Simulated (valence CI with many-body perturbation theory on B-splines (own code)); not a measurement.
The numbers below are computed, except where a source is named.
## Hyperfine factors and g values of Hs76+

Method: configuration interaction combined with many-body perturbation theory (CI+MBPT): four valence electrons over a frozen Dirac-Fock core [Ar] 3d10, radial functions for each j: 11 s, 11 p, 10 d, 8 f, 5 g, 2 h, with the one-electron correlation potential Σ1, the two-electron term Σ2, the three-electron term Σ3, Breit, model QED; selected CI, second order for the rest, scaled by the run's own slope (own B-spline code, finite nucleus).

No measured spectrum was set against this ion. As an estimate, large intervals hold to a few tenths of a per cent, small ones and those within an open d or f shell to about a per cent. Among the levels kept, up to 580 cm⁻¹ of a level comes from second order outside the variational space, and about a tenth of that is noise between levels of different J, which matters for small intervals.

A/g_I is the dipole constant over the nuclear g factor μ/I (μ in nuclear magnetons, uniformly magnetised nucleus), B/Q the quadrupole constant per barn. Both hold the static response of the core; the bare values leave it out. Large factors of s and p1/2 electrons are usually good to 5 to 10 %; those of open d and f shells near neutrality can be off by tens of per cent, and small factors of p3/2, d and f electrons come from cancelling terms and can be off by a factor of two or in sign, in half-filled shells by more. B is blank for J = 1/2, where it vanishes, and for nearly pure S terms. Energies count from the lowest level. Levels with J = 0 are left out.

Levels are named by their leading jj configuration (3d3/2^4 stands for four electrons in 3d with j = 3/2), which in mixed levels can hold well under half, so a name can repeat and another be missing. Letters in brackets count levels of one name in rising energy.

```
                         Level  E (× 10³ cm⁻¹)      g  A/g_I (MHz)  A/g_I bare  B/Q (MHz/b)  B/Q bare
        (4s^2 4p1/2 4p3/2) J=1          6146.8  1.489     -1330000    -1310000       309000    302000
        (4s^2 4p1/2 4p3/2) J=2          6200.8  1.155      1850000     1810000       594000    581000
        (4s 4p1/2^2 4p3/2) J=2          7749.6  1.499      4190000     4090000       599000    586000
        (4s 4p1/2^2 4p3/2) J=1          7938.6  1.118     -3570000    -3490000       328000    321000
        (4s^2 4p1/2 4d3/2) J=2          8396.4  0.750      1770000     1730000       129000    128000
        (4s^2 4p1/2 4d3/2) J=1          8668.5  0.841     -1600000    -1560000        66400     65700
        (4s^2 4p1/2 4d5/2) J=2          9684.8  1.279     -1010000     -985000        85200     83400
        (4s^2 4p1/2 4d5/2) J=3          9703.7  1.099      1150000     1120000        93800     91800
        (4s 4p1/2^2 4d3/2) J=1           10017  0.470     -3850000    -3750000        58300     57700
        (4s 4p1/2^2 4d3/2) J=2           10076  1.103      4100000     4000000       114000    113000
        (4s 4p1/2^2 4d5/2) J=3           11270  1.327      2680000     2620000        93100     91100
        (4s 4p1/2^2 4d5/2) J=2           11381  1.039     -2590000    -2520000        75600     74100
        (4s^2 4p1/2 4f5/2) J=3           12055  0.812      1130000     1100000        34900     31100
        (4s^2 4p1/2 4f5/2) J=2           12141  0.890     -1040000    -1010000        13400     10800
            (4s^2 4p3/2^2) J=2           12404  1.304       228000      219000        29000     28300
        (4s^2 4p1/2 4f7/2) J=3           12480  1.193      -769000     -749000        24400     18800
        (4s^2 4p1/2 4f7/2) J=4           12486  1.072       843000      825000        22200     16100
        (4s 4p1/2^2 4f5/2) J=2           13678  0.656     -2610000    -2540000         9140      6520
        (4s 4p1/2^2 4f5/2) J=3           13700  1.056      2700000     2640000        13200      9960
    (4s 4p1/2 4p3/2^2) J=2 [a]           13821  1.542      2370000     2300000        71700     70200
        (4s 4p1/2 4p3/2^2) J=3           13958  1.309      3880000     3780000        13800     13600
        (4s 4p1/2^2 4f7/2) J=4           14079  1.244      2020000     1980000         9780      3840
        (4s 4p1/2^2 4f7/2) J=3           14134  1.013     -1950000    -1900000         8730      3470
    (4s 4p1/2 4p3/2^2) J=1 [a]           14138  1.302      3600000     3510000      -421000   -411000
    (4s 4p1/2 4p3/2^2) J=2 [b]           14148  1.081        75200       70300       -34100    -33500
    (4s 4p1/2 4p3/2^2) J=1 [b]           14170  1.327      2380000     2320000       354000    346000
        (4s^2 4p3/2 4d3/2) J=2           14773  1.050       110000      108000       -14700    -14400
        (4s^2 4p3/2 4d3/2) J=3           14789  1.066       231000      226000       714000    700000
        (4s^2 4p3/2 4d3/2) J=1           14801  1.082       260000      254000      -293000   -287000
         (4p1/2^2 4p3/2^2) J=2           15735  1.302       399000      384000        26200     25700
        (4s^2 4p3/2 4d5/2) J=4           15777  1.238       130000      126000       734000    718000
        (4s^2 4p3/2 4d5/2) J=2           15858  1.212        78700       78300      -406000   -397000
        (4s^2 4p3/2 4d5/2) J=3           16006  1.214       141000      138000       -57400    -55800
(4s 4p1/2 4p3/2 4d3/2) J=1 [a]           16033  1.099      1380000     1340000      -284000   -278000
```

Cost: the run behind this took 2.1 min of wall time on one thread of Intel Xeon Platinum 8488C (Sapphire Rapids). The host was shared, so the time is rough.
